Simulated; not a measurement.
All-electron atom: Es+ in [Rn] 5f11 7s1. Method: Dirac Kohn-Sham, B86b exchange with PBE correlation, spin-unpolarised, spherical densities, point nucleus; open shells fill j = l - 1/2 first; computed with a radial shooting solver on a logarithmic mesh with Libxc functionals.

Spin-orbit splittings of the eigenvalues, e(l+1/2) - e(l-1/2), with zeta = 2 splitting/(2l+1) and mean radii in bohr:

[
 {"shell": "2p", "occ.": "6", "splitting (eV)": "5559", "zeta (eV)": "3706", "<r> j=l-1/2": "0.04023", "<r> j=l+1/2": "0.05148"},
 {"shell": "3p", "occ.": "6", "splitting (eV)": "1306", "zeta (eV)": "870.4", "<r> j=l-1/2": "0.1228", "<r> j=l+1/2": "0.1430"},
 {"shell": "3d", "occ.": "10", "splitting (eV)": "252.3", "zeta (eV)": "100.9", "<r> j=l-1/2": "0.1227", "<r> j=l+1/2": "0.1285"},
 {"shell": "4p", "occ.": "6", "splitting (eV)": "352.8", "zeta (eV)": "235.2", "<r> j=l-1/2": "0.2808", "<r> j=l+1/2": "0.3193"},
 {"shell": "4d", "occ.": "10", "splitting (eV)": "62.85", "zeta (eV)": "25.14", "<r> j=l-1/2": "0.3132", "<r> j=l+1/2": "0.3243"},
 {"shell": "4f", "occ.": "14", "splitting (eV)": "17.34", "zeta (eV)": "4.955", "<r> j=l-1/2": "0.3076", "<r> j=l+1/2": "0.3129"},
 {"shell": "5p", "occ.": "6", "splitting (eV)": "90.40", "zeta (eV)": "60.27", "<r> j=l-1/2": "0.5964", "<r> j=l+1/2": "0.6776"},
 {"shell": "5d", "occ.": "10", "splitting (eV)": "13.37", "zeta (eV)": "5.348", "<r> j=l-1/2": "0.7430", "<r> j=l+1/2": "0.7709"},
 {"shell": "5f", "occ.": "11", "splitting (eV)": "1.777", "zeta (eV)": "0.5078", "<r> j=l-1/2": "1.137", "<r> j=l+1/2": "1.185"},
 {"shell": "6p", "occ.": "6", "splitting (eV)": "13.74", "zeta (eV)": "9.161", "<r> j=l-1/2": "1.431", "<r> j=l+1/2": "1.713"}
]

The run behind this took 0.28 s on one thread of Intel Xeon Platinum 8488C. The host was shared with other jobs.
